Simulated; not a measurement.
`C=CB(S)Cl` + `CC[SiH](O)O` → `CCB(S)Cl` + `C=C[SiH](O)O`  (redistribution)

Gas-phase electronic energies from the program, PBE0-D4/def2-TZVP geometries. CBS: MP2 limit from def2 TZ/QZ plus the TZ coupled-cluster correction, frozen cores. Functionals use def2-TZVPP. B3LYP here is the variant with VWN-RPA as its local correlation; programs differ in this. Each species was taken in one conformer, which may not be the lowest.

```json
{"level": "PBE-D4", "ΔE (kJ/mol)": "14.3", "difference from CCSD(T)/CBS": "3.7"}
{"level": "PBE0-D4", "ΔE (kJ/mol)": "13.0", "difference from CCSD(T)/CBS": "2.4"}
{"level": "B3LYP-D4", "ΔE (kJ/mol)": "13.7", "difference from CCSD(T)/CBS": "3.1"}
{"level": "ωB97M-V", "ΔE (kJ/mol)": "10.8", "difference from CCSD(T)/CBS": "0.2"}
{"level": "B2PLYP", "ΔE (kJ/mol)": "13.1", "difference from CCSD(T)/CBS": "2.5"}
{"level": "PBE", "ΔE (kJ/mol)": "14.4", "difference from CCSD(T)/CBS": "3.8"}
{"level": "r2SCAN", "ΔE (kJ/mol)": "13.8", "difference from CCSD(T)/CBS": "3.2"}
{"level": "B3LYP", "ΔE (kJ/mol)": "13.8", "difference from CCSD(T)/CBS": "3.2"}
{"level": "HF/def2-TZVPP", "ΔE (kJ/mol)": "10.4", "difference from CCSD(T)/CBS": "-0.2"}
{"level": "MP2/def2-TZVPP", "ΔE (kJ/mol)": "12.6", "difference from CCSD(T)/CBS": "2.0"}
{"level": "SCS-MP2/def2-TZVPP", "ΔE (kJ/mol)": "12.0", "difference from CCSD(T)/CBS": "1.4"}
{"level": "HF/def2-QZVPP", "ΔE (kJ/mol)": "10.1", "difference from CCSD(T)/CBS": "-0.5"}
{"level": "MP2/def2-QZVPP", "ΔE (kJ/mol)": "12.2", "difference from CCSD(T)/CBS": "1.6"}
{"level": "SCS-MP2/def2-QZVPP", "ΔE (kJ/mol)": "11.5", "difference from CCSD(T)/CBS": "0.9"}
{"level": "HF/CBS(def2)", "ΔE (kJ/mol)": "10.1", "difference from CCSD(T)/CBS": "-0.5"}
{"level": "MP2/CBS(def2)", "ΔE (kJ/mol)": "12.1", "difference from CCSD(T)/CBS": "1.5"}
{"level": "CCSD(T)/CBS", "ΔE (kJ/mol)": "10.6", "difference from CCSD(T)/CBS": "0"}
```

Largest T1 diagnostic among the species: 0.013.

CCSD(T)/CBS has its own doubt, a few kJ/mol and more with outer-core shells, so smaller differences from it don't rank the levels.

Wall times of runs on species here (9 to 13 atoms): PBE-D4/def2-TZVPP single point (4 runs), 2.1 to 2.9 s each; B3LYP-D4/def2-TZVPP single point (4 runs), 3.9 to 6 s each; B97M-V/def2-TZVPP single point (3 runs), 7.5 to 11 s each; MP2/def2-QZVPP single point (4 runs), 20 to 43 s each; PBE0-D4/def2-TZVP relaxation (4 runs), 22 to 37 s each; PBE0-D4/def2-TZVP vibrational analysis (3 runs), 2.1 to 3.3 min each. They ran on 4 threads of Arm Neoverse V1 or Arm Neoverse V2 (where recorded). Some hosts were shared with other jobs. The program was a development build.
